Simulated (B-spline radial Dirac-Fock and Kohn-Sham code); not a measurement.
X-ray lines that fill the 1s vacancy in Th³⁺

System: the Th³⁺ ion, [Rn] 5f1.

Level of theory: independent-particle radiative and Coulomb Auger rates from relativistic LDA hole-state orbitals, with Dirac-Fock energies; a radial finite-basis atomic code.

```
 line  multipole  energy (eV)  width (meV)  share (%)
 K-L1         M1      89165.0         80.9     0.0973
  Kα2         E1      89950.0        24700       29.8
  Kα1         E1      93342.6        40100       48.2
 K-M1         M1     104451.7         25.9     0.0311
  Kβ3         E1     104805.4         4530       5.44
  Kβ1         E1     105589.5         8910       10.7
Kβ5''         E2     106150.1          153      0.184
 Kβ5'         E2     106308.7          177      0.213
Kβ2''         E1     108465.6         1120       1.35
 Kβ2'         E1     108669.5         2280       2.74
 K-N4         E2     108924.2         44.2     0.0532
 K-N5         E2     108961.9         51.3     0.0617
 K-O2         E1     109407.3          262      0.315
 K-O3         E1     109453.4          529      0.637
 K-P2         E1     109616.8         48.5     0.0583
 K-P3         E1     109624.9         95.3      0.115
```

The listed lines hold 100.0 % of the radiative rate. The radiative width is 83.2 eV in the length form and 85.1 eV in the velocity form; the two differ because the transition energies are not eigenvalue differences of the potential that gave the orbitals. Kα2/Kα1 is 0.617 and Kβ/Kα is 0.282.

Values without a named source are computed, but for edge energies of neutral atoms, which are taken from tables.
